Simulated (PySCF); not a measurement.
The same groups moved round the core (butadiene methoxy). Gas-phase values, no solvent. One relaxed conformer stands for each flexible species; it need not be the lowest. Strings in code marks are SMILES.

The T1 excitation (TDA) from two functionals at the same geometries (B3LYP-D3(BJ)/def2-TZVP), both in PySCF: PBE-D3(BJ)/def2-TZVP and B3LYP-D3(BJ)/def2-TZVP. B3LYP has the VWN-RPA correlation part, as in Gaussian. Excitations are Tamm–Dancoff values on a coarser integration grid. The basis has no diffuse functions, so Rydberg states are missing or too high.

| species | B3LYP-D3(BJ)/def2-TZVP (eV) |
|---|---|
| `C=CC(OC)=C` (C–C–C–O torsion 0°, C–C–O–C torsion 0°) | 3.30 |
| `C(/C=C/OC)=C` (C–C–C–C torsion -180°, C–C–O–C torsion 0°) | 3.22 |
| `C=C/C=C\OC` (C–C–C–C torsion -180°, C–C–O–C torsion 180°) | 3.00 |

Task: What does PBE-D3(BJ)/def2-TZVP give for each?

Result: 
- `C=CC(OC)=C` (C–C–C–O torsion 0°, C–C–O–C torsion 0°): 3.23
- `C(/C=C/OC)=C` (C–C–C–C torsion -180°, C–C–O–C torsion 0°): 3.19
- `C=C/C=C\OC` (C–C–C–C torsion -180°, C–C–O–C torsion 180°): 2.96
Over these rows, drawn at random from the members with no instability flagged (it was tested for open shells, ions and some series alone), PBE minus B3LYP-D3(BJ): mean -0.05 eV, from -0.07 eV to -0.03 eV.
